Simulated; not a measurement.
Basis sets compared for cis-[Co(py)2(ox)2]2- (C₁₄H₁₀CoN₂O₈²⁻). Total charge -2; quartet. Geometry PBE-D4/def2-SVP. The program on 2 threads of AMD EPYC 7R13 on a shared host and a share (18 GiB) of an NVIDIA H100 80GB HBM3; times are rough, and most runs start from earlier orbitals.

```xyz
35

Co    0.793    0.657    0.663
N    -1.268    0.793    0.155
C    -2.167    0.064    0.857
C    -3.548    0.181    0.658
C    -4.031    1.091   -0.302
C    -3.089    1.852   -1.021
C    -1.724    1.676   -0.764
H    -1.722   -0.616    1.603
H    -4.236   -0.436    1.258
H    -5.113    1.208   -0.481
H    -3.410    2.585   -1.780
H    -0.920    2.231   -1.283
N     0.867   -1.128   -0.494
C     0.998   -1.035   -1.837
C     1.161   -2.159   -2.656
C     1.194   -3.439   -2.070
C     1.066   -3.526   -0.670
C     0.906   -2.354    0.080
H     0.979   -0.003   -2.229
H     1.265   -2.027   -3.745
H     1.324   -4.344   -2.686
H     1.093   -4.500   -0.155
H     0.797   -2.331    1.180
O     0.427    2.001    2.143
C     0.280    1.547    3.349
O     0.097    2.221    4.371
C     0.335   -0.034    3.447
O     0.259   -0.609    4.538
O     0.435   -0.622    2.284
O     1.101    1.893   -1.001
C     2.340    2.249   -1.211
O     2.720    3.072   -2.050
C     3.378    1.483   -0.287
O     4.593    1.664   -0.445
O     2.823    0.693    0.578
```

Single mean-field runs in def2-SVP, def2-TZVP are fitted with def2-universal-jkfit. A multiply charged anion in the gas phase is held together partly by the finite basis. At PBE-D4/def2-SVP, PBE-D4/def2-TZVP the charge -2 quartet is spin-contaminated (final ⟨S²⟩ up to 3.97, 3.75 for a pure state). At PBE-D4/def2-SVP, PBE-D4/def2-TZVP, PBE0-D4/def2-SVP, PBE0-D4/def2-TZVP the highest occupied level of the charge -2 quartet lies above zero (up to 2.91 eV). Energy differences disagree on whether the electron is bound (positive means bound): 0.23 eV (vertical, to the charge -1 quintet, at PBE0-D4/def2-TZVP), but -0.27 eV at LDA (SPW92)/def2-TZVP. The order of the spin states hangs on the level: the doublet lies 0.55 eV below the quartet at PBE-D4/def2-TZVP, but 0.82 eV above it at PBE0-D4/def2-TZVP.

| level | functions | energy (Eh) | HOMO (eV) | LUMO (eV) | wall time |
| --- | --- | --- | --- | --- | --- |
| PBE-D4/def2-SVP | 417 | -2631.1280 | 2.91 | 3.35 | 12 s |
| PBE0-D4/def2-SVP | 417 | -2631.1243 | 1.28 | 3.77 | 14 s |

Question: Estimate the rows for PBE-D4/def2-TZVP (with forces), PBE0-D4/def2-TZVP.

Answer: 
```tsv
level	functions	energy (Eh)	HOMO (eV)	LUMO (eV)	wall time
PBE-D4/def2-TZVP (with forces)	849	-2632.7318	2.53	2.99	20 s
PBE0-D4/def2-TZVP	849	-2632.7141	0.86	3.56	25 s
```
